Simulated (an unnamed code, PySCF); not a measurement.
Process, species as SMILES: C[SiH](Cl)O[SiH3] -> [SiH3]O[SiH]Cl + [CH3] (CH3) (the C-Si bond at the site shown breaks; other sites are not compared here)
Geometries: B3LYP-D3(BJ)/def2-TZVP minima from the unnamed code, one conformer each, not searched for the lowest. Frequencies are from the unnamed code or PySCF.

Wanted: bond dissociation energy (enthalpy at 298 K, with B3LYP-D3(BJ) rigid-rotor harmonic-oscillator terms), in kcal/mol. Correlated levels leave the core frozen unless marked. Open shells are spin-unrestricted. Spin-orbit coupling is left out. Non-relativistic. CBS(X,Y): correlation extrapolated as X^-3; Hartree-Fock from the larger set.

Level to compare with: CCSD(T)/CBS(aug-cc-pV(T+d)Z,aug-cc-pV(Q+d)Z) (unnamed code), 94.9 kcal/mol. It is a level with limits of its own, and the differences hold the functionals' basis error too.

Task: Rank these functionals by how close they come to CCSD(T)/CBS(aug-cc-pV(T+d)Z,aug-cc-pV(Q+d)Z), closest first: B97M-V/def2-TZVPD (unnamed code); HSE06/def2-TZVPD (unnamed code); PBE/def2-TZVPD (unnamed code).

Result: B97M-V/def2-TZVPD (meta-GGA with VV10, 93.0 kcal/mol, difference -1.9), HSE06/def2-TZVPD (screened hybrid, 89.3 kcal/mol, difference -5.6), PBE/def2-TZVPD (GGA, 88.0 kcal/mol, difference -6.9)
